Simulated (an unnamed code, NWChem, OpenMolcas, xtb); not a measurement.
Group exchange: CHF3 + HOI → CHF2I + HOF

Gas-phase species: CHF3 (trifluoromethane) `FC(F)F`, singlet; HOI (hypoiodous acid) `OI`, singlet; CHF2I (difluoroiodomethane) `FC(F)I`, singlet; HOF (hypofluorous acid) `OF`, singlet. The partners trade F for I: C–F and O–I bonds give way to C–I and O–F.

Shapes, held fixed at every level: PBE0-D4/def2-TZVP. Programs: unnamed code, NWChem 7.3.0, OpenMolcas 26.06, xtb 6.7.1. A level may come from different programs for different species; with the same settings they agree closely. The zero-point and thermal change to 298 K, harmonic and unscaled (PBE0-D4/def2-TZVP), is -2.5 kJ/mol.

| level | kind | ΔH(298 K) (kJ/mol) | less CCSD(T)/def2-TZVPP |
| --- | --- | --- | --- |
| GFN1-xTB | semi-empirical | +266.2 | -38.5 |
| HF/def2-SVP | Hartree–Fock | +342.1 | +37.4 |
| B3LYP-D4/def2-TZVPP | global hybrid | +296.3 | -8.4 |
| r2SCAN0-D4/def2-TZVPP | global hybrid | +309.2 | +4.5 |
| wB97M-V/def2-TZVPP | range-separated hybrid | +303.6 | -1.1 |
| MP2/def2-SVP | perturbation theory | +317.7 | +13.0 |
| CCSD(T)/def2-SVP | coupled cluster or CI | +301.8 | -2.9 |
| CCSD/def2-TZVPP | coupled cluster or CI | +311.9 | +7.2 |
| CCSD(T)/def2-TZVPP | coupled cluster or CI | +304.7 | 0.0 |

The highest level, CCSD(T)/def2-TZVPP, gives ΔH(298 K) = +304.7 kJ/mol; the levels span +266.2 to +342.1. The column of differences is taken from that level and isn't an error. No measured value is set beside it here. For atoms past krypton def2 sets carry core potentials with scalar relativity. Outer-core shells of I are correlated, in sets that cover them unevenly.

Run times: PBE0-D4/def2-TZVP vibrational analysis in the unnamed code (4 runs, 3 to 5 atoms), 3.3 to 48 s each on 2 to 4 threads. The times give a sense of scale. Some hosts were shared with other jobs. The unnamed code was a development build.
